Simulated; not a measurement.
The numbers below are computed, except where a source is named.
Code: a radial shooting solver on a logarithmic mesh with Libxc functionals. Model: scalar-relativistic Kohn-Sham, r2SCAN, spin-unpolarised, spherical densities, finite nucleus; meta-GGA in the generalised Kohn-Sham scheme; Fermi nuclear charge, rms radius of each element as measured or else 0.836 A^(1/3) + 0.57 fm. Each species is in its NIST ground configuration. Rank Zr4+, Ti4+, Rf4+, Hf4+ by mean radius of the outermost orbital (bohr), largest first.

Answer. Rf4+ 1.42, Zr4+ 1.31, Hf4+ 1.30, Ti4+ 1.03.

Cost: 8 timed runs behind this took 0.07 to 0.19 s of wall time each (median 0.14 s), on one thread (processor not recorded).
